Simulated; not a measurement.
Problem. Th54+, 36 electrons, occupied as [Kr] (the NIST ground configuration). All-electron calculation, scalar-relativistic Kohn-Sham, XLYP, spin-polarised, spherical densities, finite nucleus; Fermi nuclear charge, rms radius 5.7848 fm. Program: a radial shooting solver on a logarithmic mesh with Libxc functionals. Some entries of the table are withheld. Estimate them.

| orbital | occ. | eigenvalue (eV) | r(max) (bohr) |
|---|---|---|---|
| 1s | 2 | (1) | (2) |
| 2s | 2 | -23337.07 | 0.04994 |
| 2p | 6 | -20026.26 | 0.04240 |
| 3s | 2 | -7940.370 | 0.1403 |
| 3p | 6 | -7007.523 | 0.1421 |
| 3d | 10 | -6198.536 | 0.1156 |
| 4s | 2 | -3765.029 | 0.2973 |
| 4p | 6 | -3418.878 | (3) |

Solution. 
(1) 1s eigenvalue (eV): -112885.3
(2) 1s r(max) (bohr): 0.008453
(3) 4p r(max) (bohr): 0.3107

Time and hardware: the run behind this took 0.25 s (wall time) on one thread (processor not recorded).
